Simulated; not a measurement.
Total energies of Ru(C5H4Me)(CO)2(SiH3) (C₈H₁₀O₂RuSi) from the program at PBE0-D4/def2-TZVP, gas phase (1 Eh = 27.2114 eV = 2625.5 kJ/mol). The reference geometry is relaxed at PBE0-D4/def2-SVP.

| state | geometry | energy (Eh) |
| --- | --- | --- |
| charge 0 singlet | reference | -845.38749 |
| charge 1 doublet | reference | -845.08483 |
| charge -1 doublet | reference | -845.36640 |
| charge 0 triplet | relaxed at PBE0-D4/def2-SVP | -845.28753 |
| free Ru atom (quintet) | – | -94.79423 |
| free C atom (triplet) | – | -37.80537 |
| free H atom (doublet) | – | -0.50104 |
| free O atom (triplet) | – | -75.01860 |
| free Si atom (triplet) | – | -289.24943 |

In the def2 sets Ru takes a core potential; there is no spin–orbit coupling.

Question: Work out the vertical ionisation energy to the doublet.

Answer: E(charge 1 doublet) − E(charge 0 singlet) = -845.08483 − (-845.38749) = 0.30266 Eh = 8.24 eV. For comparison, −ε of the highest occupied level is 6.71 eV at this level, 1.53 eV less.

Question: Work out the vertical electron affinity, to the doublet.

Answer: E(charge 0 singlet) − E(charge -1 doublet) = -845.38749 − (-845.36640) = -0.02109 Eh = -0.57 eV; negative, so the extra electron isn't bound. The basis lacks diffuse functions, which makes affinities too small.

Question: Give the fundamental gap IE − EA, the Mulliken electronegativity (IE + EA)/2 and the hardness (IE − EA)/2.

Answer: From the values in Eh: IE − EA = 0.30266 − (-0.02109) = 0.32375 Eh = 8.81 eV; (IE + EA)/2 = 3.83 eV; (IE − EA)/2 = 4.40 eV. The HOMO–LUMO gap of the same run is 5.91 eV, 2.90 eV smaller than the fundamental gap.

Question: Which of the charge 0 states is lowest, and how far above it are the others?

Answer: The singlet. triplet: -845.28753 − (-845.38749) = 0.09996 Eh = 262.4 kJ/mol. A quintet, which d6 allows, wasn't run and may lie lower.

Question: What is the binding energy per atom against free atoms?

Answer: Atoms: 1 × (-94.79423) + 8 × (-37.80537) + 10 × (-0.50104) + 2 × (-75.01860) + 1 × (-289.24943) = -841.53422 Eh. Binding: -841.53422 − (-845.38749) = 3.85327 Eh = 104.85 eV, or 4.77 eV for each of 22 atoms (no zero-point energy, no counterpoise term).

At PBE0-D4/def2-TZVP the highest occupied level of the charge -1 doublet lies above zero (up to 2.01 eV). By energy differences it is unbound by 0.57 eV (vertical, to the charge 0 singlet, at PBE0-D4/def2-TZVP) and held by the finite basis.

Cost: 4 timed runs behind this (PBE0-D4/def2-TZVP single point; inputs of 22 atoms) needed 22 to 93 s of wall time each, on 4 threads of Arm Neoverse V2. Launch command: `dft run in.yaml --threads 4 --pin off --events-out ev --progress --plain --max-ram 6963MiB`. The hosts were shared with other jobs. The program was a development build.
